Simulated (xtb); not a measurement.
O₄Os, charge +1, doublet, geometry from GFN2-xTB (such geometries of metal compounds can be far from the true shape) (the multiplicity is a formal guess).

Here is a job for xtb.
```
$ xtb mol.xyz --gfn 0 --chrg 1 --uhf 1 --alpb thf --json

# file mol.xyz
5

Os    -0.00000000     0.00000000     0.00000000
O      1.11321577     0.65860650    -0.97578716
O      0.73878417    -0.82068684     1.18568272
O     -0.93664588    -1.00978647    -0.85334532
O     -0.91535405     1.17186681     0.64344976
```

Question: Give the partial charges in atom order at the level GFN0-xTB with ALPB(thf) (xtb).

Answer: Os1 0.48, O2 0.13, O3 0.13, O4 0.13, O5 0.13

Question: What is the computed total energy (GFN0-xTB with ALPB(thf))?

Answer: -14.474486 Ha. The run reports a solvation energy of zero, which can't be right for a cation in THF, so this energy shouldn't be used to judge the solvent's effect.
